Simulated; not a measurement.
No23+, 79 electrons, occupied as [Xe] 4f14 5d10 6s1.

All-electron calculation, scalar-relativistic Kohn-Sham, exchange-only LDA, spin-polarised, spherical densities, point nucleus; open shells are filled with parallel spins first (spin-orbit coupling, left out, can overturn this in heavy ions). Program: a radial shooting solver on a logarithmic mesh with Libxc functionals.

Energy parts (eV):
| part | energy |
|---|---|
| total | -990003.62 |
| kinetic | 1233282.43 |
| electron-nucleus | -2525125.43 |
| Hartree | 316026.44 |
| exchange | -14187.06 |

Orbitals (lengths in bohr, moments of r in powers of bohr; <r^-3> diverges for s and p1/2):
| orbital | occ. | eigenvalue (eV) | <r^4> | <r^-3> | <r^2> |
|---|---|---|---|---|---|
| 1s up | 1 | -150932.0 | 1.095e-07 | - | 0.0001916 |
| 1s down | 1 | -150931.8 | 1.095e-07 | - | 0.0001916 |
| 2s up | 1 | -29863.34 | 0.00001421 | - | 0.002826 |
| 2s down | 1 | -29863.22 | 0.00001421 | - | 0.002826 |
| 2p up | 3 | -23817.27 | 0.00001475 | 74780 | 0.002708 |
| 2p down | 3 | -23817.17 | 0.00001475 | 74780 | 0.002708 |
| 3s up | 1 | -8198.405 | 0.0005004 | - | 0.01818 |
| 3s down | 1 | -8198.294 | 0.0005004 | - | 0.01818 |
| 3p up | 3 | -6560.889 | 0.0006585 | 18920 | 0.02052 |
| 3p down | 3 | -6560.779 | 0.0006585 | 18920 | 0.02052 |
| 3d up | 5 | -5379.000 | 0.0005169 | 1885 | 0.01726 |
| 3d down | 5 | -5378.894 | 0.0005169 | 1885 | 0.01726 |
| 4s up | 1 | -2612.148 | 0.009546 | - | 0.08187 |
| 4s down | 1 | -2611.992 | 0.009545 | - | 0.08187 |
| 4p up | 3 | -2078.713 | 0.01414 | 5289 | 0.09890 |
| 4p down | 3 | -2078.539 | 0.01414 | 5289 | 0.09889 |
| 4d up | 5 | -1627.793 | 0.01713 | 491.3 | 0.1063 |
| 4d down | 5 | -1627.607 | 0.01713 | 491.4 | 0.1063 |
| 4f up | 7 | -1179.738 | 0.01650 | 114.7 | 0.09851 |
| 4f down | 7 | -1179.557 | 0.01649 | 114.7 | 0.09850 |
| 5s up | 1 | -1012.671 | 0.1375 | - | 0.3165 |
| 5s down | 1 | -1012.288 | 0.1372 | - | 0.3162 |
| 5p up | 3 | -831.9195 | 0.2185 | 1527 | 0.3977 |
| 5p down | 3 | -831.3765 | 0.2174 | 1530 | 0.3969 |
| 5d up | 5 | -664.7089 | 0.3328 | 131.4 | 0.4861 |
| 5d down | 5 | -663.8845 | 0.3299 | 132.0 | 0.4842 |
| 6s up | 1 | -515.6439 | 1.374 | - | 1.018 |
| 6s down | 0 | -513.0155 | 1.365 | - | 1.014 |

The highest occupied level is 6s up at -515.64 eV. For comparison, the ionisation energy in NIST's Atomic Spectra Database is 520 eV (theoretical). In exact Kohn-Sham theory the highest level is minus the ionisation energy, but local and semilocal functionals leave it too shallow, through self-interaction and a potential that decays too fast; potentials with the right tail come closer. Summed over all electrons, <r^2> = 12.44 bohr^2, which gives a Langevin (diamagnetic) susceptibility term of -9.85 x 10^-6 cm^3/mol. The density falls to 0.001 e/bohr^3 at r = 1.77 bohr. Spin moment in Bohr magnetons: 1.

The calculation behind this took 0.33 s of wall time on one thread (processor not recorded).
